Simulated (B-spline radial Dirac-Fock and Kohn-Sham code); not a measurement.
**Auger decay of the 3d3/2 hole in Rn⁺**

System: radon as Rn⁺ in the configuration [Xe] 4f14 5d10 6s2 6p5.

The computed values come from a B-spline atomic structure program: independent-particle radiative and Coulomb Auger rates from relativistic LDA hole-state orbitals, with Dirac-Fock energies. Kinetic energies are configuration averages from the vacuum level; the two-hole energies are estimated from single-hole states.

```
transition  kinetic energy (eV)  width (meV)  share (%)
   M4-M5O4                43.51          151        5.1
   M4-N1N4               1300.3         94.9        3.2
   M4-N3N4               1601.8          168        5.6
   M4-N4N4               1834.3          155        5.2
   M4-N4N5               1863.2          306       10.3
   M4-N4N6               2171.9          183        6.2
   M4-N4N7               2175.7          218        7.3
   M4-N5N6               2198.5          212        7.1
   M4-N6N6               2504.6          206        6.9
   M4-N6N7               2510.5          593       19.9
```

The listed channels hold 77 % of the non-radiative rate. Summed by principal shells, of 2.98 eV in all: MNN 81.3 %, MNO 11.5 %, MMO 5.8 %, MOO 0.6 %, MNP 0.5 %, MMP 0.2 %.
